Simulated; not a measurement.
Fractional charge and spin in the 6p shell of einsteinium: the spin-up occupation runs from 2 to 3 and the spin-down occupation from 2 to 3; the fullest corner is Es2+, [Hg] 5f(up 5.5, down 5.5) 6p(up 3, down 3). All-electron calculation, scalar-relativistic Kohn-Sham, r2SCAN, spin-polarised, spherical densities, finite nucleus; meta-GGA in the generalised Kohn-Sham scheme; Fermi nuclear charge, rms radius of each element as measured or else 0.836 A^(1/3) + 0.57 fm. Program: a radial shooting solver on a logarithmic mesh with Libxc functionals. Energy (eV) above the fullest corner. The planes named below are the two flat planes that join the four corners, with an edge along up + down = one added electron.

down \ up,2,2.25,2.5,2.75,3
2,104.366,88.502,73.415,59.101,45.556
2.25,88.502,73.496,59.258,45.783,33.066
2.5,73.415,59.258,45.859,33.213,21.315
2.75,59.101,45.783,33.213,21.386,10.295
3,45.556,33.066,21.315,10.295,0.000

Corners above the fullest one (they belong to Es3+ and the next ion): (up 3, down 2) 45.556 eV, (up 2, down 3) 45.556 eV, (up 2, down 2) 104.37 eV. With half an added electron in each spin the energy lies 0.303 eV from the planes, and with half an added electron in spin up alone -1.546 eV. The planes are only a guide here: the flat-plane condition holds for ground states with one frontier orbital, while this shell lies below other occupied shells, so the corners above the fullest one are inner-hole states and not the ground states of those ions.

Run times: 15 timed runs behind this took 0.42 to 5.6 s of wall time each (median 0.42 s), on one thread (processor not recorded).
